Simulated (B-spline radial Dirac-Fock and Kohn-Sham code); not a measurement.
Cm⁵⁺ 5d3/2: cross section and angular parameters

System: Cm⁵⁺, [Rn] 5f5; threshold 198.8 eV (orbital energy of the model). These are calculated numbers from a B-spline atomic structure program; the model is Dirac-Hartree-Slater photoionisation with a Latter tail; cross sections with all multipoles, angular parameters from the dipole term and its interference with E2.

The run's input, task.json:

```json
{"items": [{
  "Z": 96,
  "q": 5,
  "cfg": [[1, 0, 2], [2, 0, 2], [2, 1, 6], [3, 0, 2], [3, 1, 6], [3, 2, 10], [4, 0, 2], [4, 1, 6], [4, 2, 10], [4, 3, 14], [5, 0, 2], [5, 1, 6], [5, 2, 10], [5, 3, 5], [6, 0, 2], [6, 1, 6]],
  "A": 247,
  "rrms": 5.8153,
  "do": "xps",
  "hv": [65.1, 71.8, 79.2, 79.5, 80, 132.0, 150, 158.0, 173.0, 220.0, 237.0, 400, 559.0, 705.0, 955.0, 992.0, 1050.0, 1253.6, 1486.9, 2000, 2060.0, 2370.0, 2850.0, 3260.0, 4000, 5170.0, 6030.0, 8047.8, 9190.0, 13600.0]
}]}
```

Launch: `python xray2_run.py task.json out`

For linearly polarised light dσ/dΩ = σ/(4π) [1 + β P₂(cos θ) + (δ + γ cos²θ) sin θ cos φ], with θ from the polarisation vector and φ the angle between the beam and the projection of the electron momentum on the plane normal to the polarisation.

```
hν (eV)  σ (kb)       β       γ      δ
    220     302   1.319  -0.706  0.078
    237     217   1.352  -0.543  0.104
    400    90.4  -0.860  -0.087  0.043
    559    92.1  -0.302  -0.020  0.103
    705    84.7   0.122   0.151  0.078
    955       ?       ?       ?      ?
    992    64.0   0.595   0.229  0.030
   1050    60.2   0.658   0.222  0.024
 1253.6    48.7   0.833   0.176  0.009
 1486.9    38.5   0.972   0.111  0.001
   2000    24.1   1.162   0.001  0.001
   2060    22.9   1.177  -0.007  0.002
   2370    17.9   1.245  -0.037  0.007
   2850    12.6   1.317  -0.044  0.015
   3260    9.61   1.359  -0.022  0.023
   4000    6.20   1.406   0.057  0.036
   5170    3.44   1.442   0.238  0.053
   6030    2.36   1.451   0.388  0.065
 8047.8    1.12   1.446   0.749  0.088
   9190   0.781   1.434   0.943  0.100
  13600   0.253   1.369   1.595  0.145
```

**Question.** Give the values at 955 eV.

**Answer.** σ = 66.5 kb, β = 0.551, γ = 0.231, δ = 0.034.
